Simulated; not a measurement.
`FC[NH][ZnH]` and `CCNCF` differ in one atom or group.

PBE0-D4/def2-TZVP geometries, multiplicity 1. Each molecule was computed in one conformer, which needn't be the lowest.

Scalar relativity is left out up to krypton.

```json
{"property": "HOMO energy (ωB97M-V/def2-TZVPP) / eV", "`FC[NH][ZnH]`": "-9.64"}
{"property": "HOMO–LUMO gap (PBE0/def2-TZVPP) / eV", "`FC[NH][ZnH]`": "6.66"}
{"property": "LUMO energy (PBE/def2-TZVPP) / eV", "`FC[NH][ZnH]`": "-1.36"}
{"property": "LUMO energy (B3LYP/def2-TZVPP) / eV", "`FC[NH][ZnH]`": "-0.91"}
{"property": "HOMO energy (PBE/def2-TZVPP) / eV", "`FC[NH][ZnH]`": "-5.94"}
{"property": "LUMO energy (PBE0/def2-TZVPP) / eV", "`FC[NH][ZnH]`": "-0.61"}
```

Q: Give the same properties after the change, and the shifts. (An estimate is asked.)

A: Computed: 
```
                             property  `CCNCF`  shift
HOMO energy (ωB97M-V/def2-TZVPP) / eV    -9.60   0.04
 HOMO–LUMO gap (PBE0/def2-TZVPP) / eV     8.38   1.72
    LUMO energy (PBE/def2-TZVPP) / eV     0.33   1.69
  LUMO energy (B3LYP/def2-TZVPP) / eV     0.80   1.71
    HOMO energy (PBE/def2-TZVPP) / eV    -5.77   0.17
   LUMO energy (PBE0/def2-TZVPP) / eV     1.16   1.77
```

With PBE0 the HOMO rises by 0.06 eV and the LUMO rises by 1.77 eV, so the gap widens by about 1.71 eV. PBE moves the HOMO by 0.17 eV and ωB97M-V by 0.04 eV.

B3LYP here is the variant with VWN-RPA as its local correlation; programs differ in this.

Positive LUMOs are unbound, so they and the gaps depend on the basis.

Wall-clock times of runs on species here (8 to 13 atoms): PBE0-D4/def2-TZVPP single point (2 runs), 1.3 to 3.1 s each; B97M-V/def2-TZVPP single point, 4.9 s; wB97M-V/def2-TZVPP single point (2 runs), 4.2 to 13 s each; PBE0-D4/def2-TZVP relaxation (2 runs), 15 to 36 s each; PBE0-D4/def2-TZVP vibrational analysis, 2.1 min. They ran on 4 threads of Arm Neoverse V1 or Intel Xeon Platinum 8581C (where recorded). Some hosts were shared, so the times are rough. The program was a development build.
